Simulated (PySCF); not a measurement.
SMILES CB(C)C1=C/C=C\C=C/C=C\1, C10H13B

Geometry:
| atom | x (Å) | y (Å) | z (Å) |
| --- | --- | --- | --- |
| C1 | -2.425 | 1.915 | -0.269 |
| B2 | -1.750 | 0.552 | 0.136 |
| C3 | -2.666 | -0.721 | 0.286 |
| C4 | -0.207 | 0.407 | 0.409 |
| C5 | 0.614 | 1.470 | 0.239 |
| C6 | 2.068 | 1.533 | 0.402 |
| C7 | 2.979 | 0.760 | -0.215 |
| C8 | 2.731 | -0.350 | -1.139 |
| C9 | 1.951 | -1.422 | -0.917 |
| C10 | 1.194 | -1.703 | 0.308 |
| C11 | 0.295 | -0.900 | 0.895 |
| H12 | -1.804 | 2.820 | -0.218 |
| H13 | -3.328 | 2.079 | 0.345 |
| H14 | -2.798 | 1.820 | -1.305 |
| H15 | -3.657 | -0.624 | -0.183 |
| H16 | -2.840 | -0.872 | 1.370 |
| H17 | -2.182 | -1.646 | -0.064 |
| H18 | 0.152 | 2.429 | -0.026 |
| H19 | 2.441 | 2.384 | 0.985 |
| H20 | 4.034 | 1.031 | -0.084 |
| H21 | 3.316 | -0.330 | -2.067 |
| H22 | 1.947 | -2.212 | -1.678 |
| H23 | 1.363 | -2.693 | 0.750 |
| H24 | -0.205 | -1.287 | 1.793 |

Method: PySCF, quadratic response CAM-B3LYP/def2-SVPD first hyperpolarisability, Taylor convention, gas phase. Geometry: PBE0-D3(BJ)/def2-SVP.

Problem. Give the tensor of the second harmonic β(−2ω;ω,ω) at 1064 nm in the axes of these coordinates.

Solution. In au, Taylor convention; rows are the first index (the induced dipole):
```tsv
	xx	yy	zz	xy	xz	yz
x	+667.7	-57.9	-8.4	-36.3	+11.4	-8.2
y	-26.1	-0.2	+21.9	-51.1	-8.7	-17.0
z	+1.6	-15.6	+2.5	-7.8	-9.8	+21.6
```
Norm of βᵢ = ⅓ Σⱼ (βᵢⱼⱼ + βⱼᵢⱼ + βⱼⱼᵢ): 605.1 au, hyper-Rayleigh value 267.6 au.

The PySCF run behind this (24 atoms in its input) needed 2 min of wall time on one thread of Arm Neoverse V2, with a peak memory of 1.6 GiB. The host was shared with other jobs, which can slow a run.
